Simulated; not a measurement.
The same hydrogenolysis along the group F, Cl, Br.

Gas-phase electronic energies from the program, PBE0-D4/def2-TZVP geometries. CCSD(T)/CBS adds triple-zeta CCSD(T) − MP2 to the extrapolated MP2 energy (def2 sets, frozen cores). This one scheme is used for every species. Functionals use def2-TZVPP. For Br outer-core shells are correlated without core-valence functions, which leaves a few kJ/mol of doubt a bond. Scalar relativity is left out up to krypton.

```
                          reaction  CCSD(T)/CBS(def2) (kJ/mol)
 `Fc1ccsc1` + H₂ → `c1ccsc1` + H–F                        -113
`Clc1ccsc1` + H₂ → `c1ccsc1` + HCl                         -83
`Brc1ccsc1` + H₂ → `c1ccsc1` + HBr                           ?
```

Problem. Fill in the missing values. (Best estimate.)

Solution. Computed: `Brc1ccsc1` + H₂ → `c1ccsc1` + HBr: -75.7 kJ/mol.

Largest T1 diagnostic: 0.013, for `Fc1ccsc1`.

Wall-clock times of runs on species here: PBE0-D4/def2-TZVP vibrational analysis (8 runs), 0.15 s to 3.9 min each. They ran on 2 to 4 threads of various AMD EPYC, Arm Neoverse and Intel Xeon processors (where recorded), plus one NVIDIA H100 GPU for one of the runs. Some shared hosts and GPUs; development build.
